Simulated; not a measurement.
Hs II, configuration [Rn] 5f14 6d5 7s2.

Calculated with a radial shooting solver on a logarithmic mesh with Libxc functionals: scalar-relativistic Kohn-Sham, Slater X-alpha with alpha = 0.949, spin-unpolarised, spherical densities, finite nucleus; Fermi nuclear charge, rms radius 5.97 fm (estimated from 0.836 A^(1/3) + 0.57 fm).

Energy parts (eV):
| part | energy |
|---|---|
| total | -1163360.08 |
| kinetic | 1493759.30 |
| electron-nucleus | -3053450.70 |
| Hartree | 419888.54 |
| exchange | -23557.22 |

Orbitals (lengths in bohr, moments of r in powers of bohr; <r^-3> diverges for s and p1/2; r(max) is where P^2 peaks):
orbital,occ.,eigenvalue (eV),<r^-3>,r(max)
1s,2,-174614.4,-,0.005798
2s,2,-35017.19,-,0.03677
2p,6,-27015.44,98110,0.03340
3s,2,-9320.229,-,0.1057
3p,6,-7169.853,25470,0.1130
3d,10,-5760.407,2362,0.09326
4s,2,-2621.624,-,0.2340
4p,6,-1922.590,7302,0.2587
4d,10,-1384.356,635.9,0.2610
4f,14,-869.6635,149.5,0.2204
5s,2,-663.3499,-,0.4681
5p,6,-432.4406,2031,0.5314
5d,10,-239.3200,153.8,0.5857
5f,14,-61.3135,24.58,0.6601
6s,2,-121.1710,-,0.9436
6p,6,-61.8804,374.4,1.144
6d,5,-17.0388,15.34,1.523
7s,2,-17.5603,-,2.212

The highest occupied level is 6d at -17.039 eV. The density falls to 0.001 e/bohr^3 at r = 4.15 bohr.

Timing: the run behind this needed 0.24 s of wall time on one thread (processor not recorded).
